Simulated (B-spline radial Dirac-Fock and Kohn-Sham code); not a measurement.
These are calculated numbers from a B-spline atomic structure program; the model is relaxed Dirac-Fock hole states (ΔSCF) with Breit and QED corrections and a finite nucleus. Free neutral atoms.

Q: Order these X-ray lines by photon energy, lowest first.
A. Es Lℓ
B. Cm Lβ7
C. Lr Lℓ
D. Cf Lβ4
E. Fm Lγ2
F. Np Lη

A: A (13394.2 eV), C (14423.2 eV), F (15852.3 eV), B (18580.2 eV), D (19665.3 eV), E (25825.3 eV).
